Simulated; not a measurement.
Neutral gold, 79 electrons, occupied as [Xe] 4f14 5d10 6s1.

Calculated with a radial shooting solver on a logarithmic mesh with Libxc functionals: scalar-relativistic Kohn-Sham, exchange-only LDA, spin-polarised, spherical densities, finite nucleus; open shells are filled with parallel spins first (spin-orbit coupling, left out, can overturn this in heavy ions); Fermi nuclear charge, rms radius 5.4371 fm.

Energy parts (eV):
| part | energy |
|---|---|
| total | -516713.65 |
| kinetic | 577840.81 |
| electron-nucleus | -1286054.94 |
| Hartree | 200845.30 |
| exchange | -9344.82 |

Orbitals (lengths in bohr, moments of r in powers of bohr):
orbital  occ.  eigenvalue (eV)       <r^4>
1s up       1        -80673.80   4.258e-07
1s down     1        -80673.78   4.258e-07
2s up       1        -14234.84  0.00006240
2s down     1        -14234.85  0.00006240
2p up       3        -12315.42  0.00005056
2p down     3        -12315.42  0.00005056
3s up       1        -3358.195    0.002259
3s down     1        -3358.191    0.002259
3p up       3        -2801.185    0.002479
3p down     3        -2801.181    0.002479
3d up       5        -2203.784    0.001904
3d down     5        -2203.783    0.001904
4s up       1        -726.9291     0.05070
4s down     1        -726.9237     0.05069
4p up       3        -544.1443     0.06780
4p down     3        -544.1371     0.06780
4d up       5        -324.2740     0.09390
4d down     5        -324.2660     0.09390
4f up       7         -80.0224      0.1880
4f down     7         -80.0157      0.1879
5s up       1        -107.2943       1.354
5s down     1        -107.3058       1.351
5p up       3         -58.7014       2.607
5p down     3         -58.6828       2.582
5d up       5          -5.9980       24.27
5d down     5          -5.6582       21.65
6s up       1          -5.4574       160.2
6s down     0          -4.5029       167.3
6p up       0          -0.5625        2562

The highest occupied level is 6s up at -5.457 eV. Spin moment in Bohr magnetons: 1. Summed over all electrons, <r^2> = 60.97 bohr^2, which gives a Langevin (diamagnetic) susceptibility term of -48.3 x 10^-6 cm^3/mol. The electron density at the nucleus is 2.292e+06 e/bohr^3 (large components only). The density falls to 0.001 e/bohr^3 at r = 4.32 bohr. The spin density at the nucleus is 123.5 e/bohr^3 (1s 0.4, 2s 0.2, 3s 0.0, 4s -0.1, 5s -0.1, 6s 123.1).

Timing: the run behind this took 9 s of wall time on one thread (processor not recorded).
